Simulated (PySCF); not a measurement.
## Correlation energy of Br²⁺ (bromine, charge +2)

[Ar] 3d10 4s2 4p3, high-spin 4S determinant. All numbers are calculated (PySCF 2.14, no relativity, point nucleus, in dyall-ae2z). Frozen: [Ar] 3d10; 5 electrons correlated; the 39 highest virtual orbitals of each spin left out.

| level | correlation energy (mhartree) |
| --- | --- |
| CCSD | -84.63 |
| (T) | -1.24 |
| CCSD(T) | -85.87 |

Diagnostics: T1 = 0.0021, D1 = 0.0048, largest double amplitude 0.059.

Question: Is a single reference adequate?

Answer: Yes, within this model without spin-orbit coupling: T1 lies below 0.03 and no double amplitude reaches 0.07.
